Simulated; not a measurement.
Reactions of Cl2H4SiSn, SMILES `[SiH3][SnH]([Cl])[Cl]`.

Computed with an electronic-structure code on PBE0-D4/def2-TZVP structures; ΔE is electronic, products minus reactants. CCSD(T)/CBS adds triple-zeta CCSD(T) − MP2 to the extrapolated MP2 energy (def2 sets, frozen cores). This one scheme is used for every species. Functionals use def2-TZVPP. def2 core potentials past Kr. For Br, Sn outer-core shells are correlated without core-valence functions, which leaves a few kJ/mol of doubt a bond. Scalar relativity is left out up to krypton. One conformer a species, not always the lowest.

```json
{"reaction": "`[SiH3][SnH]([Cl])[Cl]` + HBr → `[Cl][SnH]([Cl])[Br]` + SiH₄", "B2PLYP (kcal/mol)": "-15.8", "CCSD(T)/CBS(def2) (kcal/mol)": "-15.7"}
{"reaction": "`[SiH3][SnH]([Cl])[Cl]` + `[BH2][AlH][OH]` → `[BH2][AlH][O][SiH3]` + `[Cl][SnH2][Cl]`", "B2PLYP (kcal/mol)": "-17.9", "CCSD(T)/CBS(def2) (kcal/mol)": "-16.3"}
{"reaction": "`[SiH3][SnH]([Cl])[Cl]` + `O[Si](S)(S)Cl` → `O[Si]([SiH3])(S)Cl` + `[SH][SnH]([Cl])[Cl]`", "B2PLYP (kcal/mol)": "9.4", "CCSD(T)/CBS(def2) (kcal/mol)": "9.4"}
{"reaction": "`[SiH3][SnH]([Cl])[Cl]` → `[Cl][SnH2][Cl]` + `[SiH2]`", "B2PLYP (kcal/mol)": "64.0", "CCSD(T)/CBS(def2) (kcal/mol)": "65.7"}
{"reaction": "`[SiH3][SnH]([Cl])[Cl]` + `CO[SiH2][SiH3]` → `[SiH3][SnH2][Cl]` + `CO[SiH]([SiH3])Cl`", "B2PLYP (kcal/mol)": "-3.4", "CCSD(T)/CBS(def2) (kcal/mol)": "-3.6"}
{"reaction": "`[SiH3][SnH]([Cl])[Cl]` + `O=C=[N][AlH][Cl]` → `[SiH3][Sn]([Cl])([Cl])[Cl]` + `O=C=[N][AlH2]`", "B2PLYP (kcal/mol)": "17.4", "CCSD(T)/CBS(def2) (kcal/mol)": "17.2"}
{"reaction": "`[SiH3][SnH]([Cl])[Cl]` + `CC1BC1` → `CC1([SiH3])BC1` + `[Cl][SnH2][Cl]`", "B2PLYP (kcal/mol)": "6.1", "CCSD(T)/CBS(def2) (kcal/mol)": "5.6"}
{"reaction": "`[SiH3][SnH]([Cl])[Cl]` + `C=[CH][Al]([F])[F]` → `C=[CH][Al]([F])[SiH3]` + `[F][SnH]([Cl])[Cl]`", "B2PLYP (kcal/mol)": "40.1", "CCSD(T)/CBS(def2) (kcal/mol)": "40.0"}
{"reaction": "`[SiH3][SnH]([Cl])[Cl]` + `C[O][Al]([OH])[F]` → `C[O][Al]([F])[O][SiH3]` + `[Cl][SnH2][Cl]`", "B2PLYP (kcal/mol)": "-17.7", "CCSD(T)/CBS(def2) (kcal/mol)": "-16.3"}
{"reaction": "`[SiH3][SnH]([Cl])[Cl]` + `O[SiH]1C=C1S` → `O[SiH]1C=C1[SiH3]` + `[SH][SnH]([Cl])[Cl]`", "B2PLYP (kcal/mol)": "-12.8", "CCSD(T)/CBS(def2) (kcal/mol)": "-14.2"}
```

Largest T1 diagnostic: 0.016, for `O=C=[N][AlH2]`.

Wall times of runs on species here (2 to 14 atoms): PBE0-D4/def2-TZVPP single point (26 runs), 0.25 to 12 s each on 2 to 4 threads, plus one NVIDIA H100 GPU for one of the runs; PBE0-D4/def2-TZVP relaxation (26 runs), 1.3 to 59 s each on 2 to 4 threads, plus one NVIDIA H100 GPU for 3 of the runs; CCSD(T)/def2-TZVPP single point (26 runs), 0.35 s to 4 min each on 2 to 4 threads, plus one NVIDIA H100 GPU for 5 of the runs; PBE0-D4/def2-TZVP vibrational analysis (21 runs), 0.9 s to 4 min each on 2 to 4 threads, plus one NVIDIA H100 GPU for 2 of the runs. They ran on various AMD EPYC, Arm Neoverse and Intel Xeon processors (where recorded). Some hosts and some GPUs were shared, so the times are rough. The program was a development build.
